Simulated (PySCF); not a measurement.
C8H17Te, charge +1, singlet, geometry from GFN2-xTB (a state made from the parent by changing its charge) (core potentials on Te); DF-PBE0/def2-SV(P) in PySCF.

The PySCF input:
```python
from pyscf import gto, scf, dft

mol = gto.M(
    atom='''
C    -0.387136   -1.452681   -1.285549
C     0.645692   -1.864583   -0.352688
C     0.413637   -3.088223    0.478220
C     2.073802   -1.513595   -0.605275
Te   -0.669905   -0.150838    0.453277
C     0.220179    1.840624   -0.198255
C     1.564850    2.026392    0.480278
C    -0.812232    2.818183    0.345880
C     0.312041    1.913835   -1.708422
H    -1.235201   -2.109593   -1.429441
H    -0.091942   -0.904424   -2.170099
H     0.722553   -3.963092   -0.096629
H    -0.638679   -3.212876    0.734404
H     1.006642   -3.070761    1.390952
H     2.178647   -0.626222   -1.224146
H     2.536556   -2.345995   -1.138608
H     2.626822   -1.383835    0.323479
H     2.309718    1.321849    0.117885
H     1.929548    3.030590    0.267859
H     1.478097    1.927257    1.561664
H    -1.779522    2.688532   -0.139676
H    -0.938958    2.703572    1.423326
H    -0.475971    3.837108    0.159225
H    -0.650420    1.713653   -2.178242
H     0.610422    2.923602   -1.987792
H     1.061736    1.234497   -2.109724
''',
    basis='def2-sv(p)',
    ecp={'Te': 'def2-sv(p)'},
    charge=1,
    spin=0,
    verbose=4,
)

mf = dft.RKS(mol)
mf.xc = 'pbe0'
mf = mf.density_fit(auxbasis='def2-universal-jkfit')
mf.kernel()
mf.analyze()
```

Task: Write the output that PySCF gives for this input, abridged.

Result: 
```
PySCF version 2.14.0

[INPUT] verbose = 4
[INPUT] num. atoms = 26
[INPUT] num. electrons = 88
[INPUT] charge = 1
[INPUT] spin (= nelec alpha-beta = 2S) = 0
[INPUT] symmetry False subgroup None
[INPUT] Mole.unit = angstrom
[INPUT] Symbol           X                Y                Z      unit          X                Y                Z       unit  Magmom
[...]
nuclear repulsion = 655.653533991889
number of shells = 92
number of NR pGTOs = 321
number of NR cGTOs = 172
basis = def2-sv(p)
ecp = {'Te': 'def2-sv(p)'}

******** <class 'pyscf.df.df_jk.DFRKS'> ********
method = DFRKS
initial guess = minao
damping factor = 0
level_shift factor = 0
DIIS = <class 'pyscf.scf.diis.CDIIS'>
diis_start_cycle = 1
diis_space = 8
diis_damp = 0
SCF conv_tol = 1e-09
SCF conv_tol_grad = None
SCF max_cycles = 50
direct_scf = False
XC library pyscf.dft.libxc version 7.1.2
    S. Lehtola, C. Steigemann, M. J. T. Oliveira, and M. A. L. Marques,  SoftwareX 7, 1–5 (2018)
XC functionals = pbe0
    C. Adamo and V. Barone,  J. Chem. Phys. 110, 6158 (1999)
    M. Ernzerhof and G. E. Scuseria,  J. Chem. Phys. 110, 5029 (1999)
radial grids:
    Treutler-Ahlrichs [JCP 102, 346 (1995); DOI:10.1063/1.469408] (M4) radial grids

becke partition: Becke, JCP 88, 2547 (1988); DOI:10.1063/1.454033
pruning grids: <function nwchem_prune>
grids dens level: 3
symmetrized grids: False
atomic radii adjust function: <function treutler_atomic_radii_adjust>
small_rho_cutoff = 0
Set gradient conv threshold to 3.16228e-05
Initial guess from minao.
tot grids = 301640
******** <class 'pyscf.df.df.DF'> ********
auxbasis = def2-universal-jkfit
init E= -555.140925770077
[...]
cycle= 1 E= -579.571811337431  delta_E= -24.4  |g|= 3.16  |ddm|=   10
[...]
cycle= 2 E= -575.412485232977  delta_E= 4.16  |g|= 4.08  |ddm|=   23
[...]
cycle= 3 E= -581.885491554152  delta_E= -6.47  |g|= 0.917  |ddm|= 21.8
[...]
cycle= 4 E= -581.931728679394  delta_E= -0.0462  |g|= 0.943  |ddm|= 2.48
[...]
cycle= 5 E= -582.186931347279  delta_E= -0.255  |g|= 0.215  |ddm|= 1.36
[...]
cycle= 6 E= -582.198639716753  delta_E= -0.0117  |g|= 0.0555  |ddm|= 0.402
[...]
cycle= 7 E= -582.199355923676  delta_E= -0.000716  |g|= 0.0233  |ddm|= 0.0802
[...]
cycle= 8 E= -582.199487558499  delta_E= -0.000132  |g|= 0.00711  |ddm|= 0.0329
[...]
cycle= 9 E= -582.199501016366  delta_E= -1.35e-05  |g|= 0.00113  |ddm|= 0.0092
[...]
cycle= 10 E= -582.199501372978  delta_E= -3.57e-07  |g|= 0.000317  |ddm|= 0.00194
[...]
cycle= 11 E= -582.199501403855  delta_E= -3.09e-08  |g|= 0.000117  |ddm|= 0.000677
[...]
cycle= 12 E= -582.199501407297  delta_E= -3.44e-09  |g|= 2.89e-05  |ddm|= 0.000152
[...]
cycle= 13 E= -582.199501407558  delta_E= -2.61e-10  |g|= 1.09e-05  |ddm|= 5.06e-05
[...]
Extra cycle  E= -582.199501407539  delta_E= 1.86e-11  |g|= 1.37e-05  |ddm|= 3.1e-05
converged SCF energy = -582.199501407539
**** SCF Summaries ****
Total Energy =                        -582.199501407539401
Nuclear Repulsion Energy =             655.653533991889390
One-electron Energy =                -2177.161138503302027
Two-electron Energy =                  939.308103103873236
Two-electron Coulomb Energy =         1009.186380784161770
DFT Exchange-Correlation Energy =      -69.878277680288477
HOMO-LUMO gap [eV] =                     5.942447304627769
**** MO energy ****
[...]
WARN: System has nonzero charge 1; the dipole moment is origin-dependent.
Location of origin: [0. 0. 0.]

Dipole moment(X, Y, Z, Debye):  1.21875, -1.15386, -1.30677
```
